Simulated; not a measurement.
## A correction line for HF/def2-TZVPP: vertical ionisation energy

The vertical ionisation energy (cation less neutral) in eV of 7 molecular compounds of Zr: x at HF/def2-TZVPP, y at CCSD(T)/def2-TZVPP. Shapes, held fixed at every level: PBE0-D4/def2-TZVP. Flexible molecules stand in one conformer, not always the lowest. Programs: an electronic-structure code.

| molecule | x (eV) | y (eV) |
| --- | --- | --- |
| C2H11FN2OSiZr (SMILES C[N](C)[Zr]([NH2])([F])[O][SiH3]) | 7.10 | 8.34 |
| CH6O3SeZr (SMILES C[Se][Zr]([OH])([OH])[OH]) | 7.13 | 8.08 |
| Zr(CH3)3(OH) | 8.33 | 9.36 |
| CH3ClF2SeZr (SMILES C[Se][Zr]([F])([F])[Cl]) | 8.39 | 9.32 |
| Zr(SeH)4 | 8.55 | 9.28 |
| Zr(SH)4 | 9.07 | ? |
| ZrI4 (SMILES [I][Zr]([I])([I])[I]) | 9.30 | 9.65 |

Fit y = c + s·x to the known rows and predict y for Zr(SH)4.


1. Means of the 6 rows: x = 8.1333, y = 9.005.
2. Σ(Δx)² = 3.7137, Σ(Δx·Δy) = 2.633, so the slope is 2.633/3.7137 = 0.709.
3. Intercept: 9.005 − (0.709) × 8.1333 = 3.238. The largest residual of the fit is 0.22.
4. Zr(SH)4: 3.238 + 0.709 × 9.07 = 9.67 eV.

CCSD(T)/def2-TZVPP gives 9.85 eV, so the prediction is off by -0.18 eV, within the largest residual. Uncorrected, HF/def2-TZVPP misses Zr(SH)4 by -0.78 eV, and the other rows by 0.87 on average. The line removes about 75 % of this miss. Left out in turn, the other rows are missed by 0.22 eV on average, so much of the error is systematic among these molecules. Cations run unrestricted. For atoms past krypton def2 sets carry core potentials with scalar relativity. Relativity is left out for Se. Outer-core shells of I, Se, Zr are correlated, in sets that cover them unevenly.

Timing: 7 timed runs behind this (CCSD(T)/def2-TZVPP single point; inputs of 5 to 19 atoms) needed 7 to 29 s of wall time each (median 17 s), on one NVIDIA H100 GPU, with 2 to 4 threads of AMD EPYC 7R13 (where recorded). Launch command of the longest: `dft run in.yaml --threads 4 --pin off --events-out ev --progress --plain --max-ram 41984MiB --backend cuda --devices 0, --max-vram 37GiB`. Some hosts and some GPUs were shared with other jobs. The program was a development build.
